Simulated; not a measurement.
Consider the substitution at a C–Zn bond: `[CH3][Zn][CH2]C=O` + HCl → `O=CCCl` + `[CH3][ZnH]`.

Program: an electronic-structure code. Geometries: PBE0-D4/def2-TZVP. ΔE: electronic, gas phase. CBS: MP2 limit from def2 TZ/QZ plus the TZ coupled-cluster correction, frozen cores. This one scheme is used for every species. Functionals use def2-TZVPP. Scalar relativity is left out up to krypton. Each species was taken in one conformer, which may not be the lowest.

`[CH3][Zn][CH2]C=O`:

Cartesian coordinates in Å:
```
C -0.073 -2.408 -0.439
Zn -0.148 -0.568 0.158
C -0.261 1.302 0.782
C 0.401 2.156 -0.211
O -0.124 2.636 -1.189
H -0.866 -2.610 -1.163
H 0.886 -2.619 -0.918
H -0.194 -3.097 0.400
H 0.219 1.359 1.761
H -1.329 1.523 0.849
H 1.488 2.327 -0.030
```

HCl:

Z-matrix (Å, degrees):
```
Cl
H 1 1.279
```

`O=CCCl`:

```xyz
7

O    -1.071   -1.442    0.574
C    -0.363   -0.483    0.671
C     0.235    0.204   -0.533
Cl    0.504    1.926   -0.215
H    -0.086   -0.045    1.652
H    -0.421    0.091   -1.394
H     1.203   -0.251   -0.755
```

`[CH3][ZnH]`:

Cartesian coordinates in Å:
```
C -0.068 0.703 -0.051
Zn 0.119 -1.224 0.089
H -0.121 1.017 -1.097
H -0.978 1.047 0.448
H 0.781 1.215 0.410
H 0.268 -2.758 0.201
```

CCSD(T)/CBS gives +82.4 kJ/mol.

Q: Another level gave +73.2 kJ/mol. Which?
A. HF/def2-TZVPP
B. MP2/def2-TZVPP
C. PBE/def2-TZVPP
D. ωB97X-V/def2-TZVPP

A: D. ωB97X-V 73.2, PBE 80.0, MP2/def2-TZVPP 88.7, HF/def2-TZVPP 65.2 kJ/mol.

Largest T1 diagnostic among the species: 0.015.

In def2-TZVPP, CCSD(T) changes the Hartree–Fock value by +16.3 kJ/mol (the triples alone add +1.7 kJ/mol) and MP2 changes it by +23.5 kJ/mol.

CCSD(T)/CBS has its own doubt, a few kJ/mol, so smaller differences from it don't rank the levels.

Wall times of runs on species here (2 to 11 atoms): PBE0-D4/def2-TZVPP single point (4 runs), 0.2 to 1.9 s each on 2 to 4 threads, plus one NVIDIA H100 GPU for one of the runs; PBE0-D4/def2-TZVP vibrational analysis (3 runs), 1.5 to 60 s each on 2 to 4 threads. They ran on AMD EPYC 7R13 or Arm Neoverse V2 (where recorded). Some hosts and some GPUs were shared, so the times are rough. The program was a development build.
